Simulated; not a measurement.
Reactions of `[SiH]N([SiH3])[SiH3]`.

Isolated molecules relaxed with PBE0-D4/def2-TZVP; ΔE leaves out vibrations. CCSD(T)/CBS adds triple-zeta CCSD(T) − MP2 to the extrapolated MP2 energy (def2 sets, frozen cores). Small cases extrapolate CCSD(T) itself. DFT in def2-TZVPP. Elements past krypton have def2 core potentials. For Br, Ge, Mg, Sn outer-core shells are correlated without core-valence functions, which leaves a few kJ/mol of doubt a bond. Scalar relativity is left out up to krypton. Each species was taken in one conformer, which may not be the lowest.

```csv
reaction,B2PLYP (kJ/mol)
`[SiH]N([SiH3])[SiH3]` + `O[SiH3]` → `[SiH]O[SiH3]` + `[SiH3]N[SiH3]`,-32
`[SiH]N([SiH3])[SiH3]` + HCl → `[SiH]Cl` + `[SiH3]N[SiH3]`,-18
`[SiH]N([SiH3])[SiH3]` + `Cl[Si]Cl` → `[SiH]Cl` + `[SiH3]N([SiH3])[Si]Cl`,4
`[SiH]N([SiH3])[SiH3]` + `[F][Mg][Cl]` → `F[SiH]` + `[SiH3][N]([SiH3])[Mg][Cl]`,40
`[SiH]N([SiH3])[SiH3]` + `[MgH][O][SiH3]` → `[SiH]O[SiH3]` + `[MgH][N]([SiH3])[SiH3]`,34
`[SiH]N([SiH3])[SiH3]` + HBr → `[SiH]Br` + `[SiH3]N[SiH3]`,-20
`[SiH]N([SiH3])[SiH3]` + `N[Si]O` → `O[SiH]` + `N[Si]N([SiH3])[SiH3]`,16
`[SiH]N([SiH3])[SiH3]` + `C#[C][SnH2][Cl]` → `[SiH3]N([SiH3])[Si]Cl` + `C#[C][SnH3]`,-56
`[SiH]N([SiH3])[SiH3]` + H₂ → `[SiH2]` + `[SiH3]N[SiH3]`,97
`[SiH]N([SiH3])[SiH3]` + `[CH3][GeH]([F])[Cl]` → `C[SiH]` + `[F][GeH]([Cl])[N]([SiH3])[SiH3]`,95
```

**Question.** Give the CCSD(T)/CBS values in the same order. (Estimate.)

**Answer.** The program gave: -25, -11, 1, 38, 36, -14, 14, -53, 104, 90 kJ/mol.

Largest T1 diagnostic: 0.016, for `O[SiH]`.

Extrapolated directly: `[SiH]N([SiH3])[SiH3]` + HCl → `[SiH]Cl` + `[SiH3]N[SiH3]`; `[SiH]N([SiH3])[SiH3]` + H₂ → `[SiH2]` + `[SiH3]N[SiH3]`.

Wall times of runs on species here (2 to 13 atoms): PBE0-D4/def2-TZVPP single point (25 runs), 0.05 to 29 s each on 2 to 4 threads, plus one NVIDIA H100 GPU for one of the runs; PBE0-D4/def2-TZVP vibrational analysis (24 runs), 0.15 s to 5.3 min each on 2 to 4 threads, plus one NVIDIA H100 GPU for 2 of the runs. They ran on various AMD EPYC and Arm Neoverse processors (where recorded). Some hosts and some GPUs were shared, and the program was a development build.
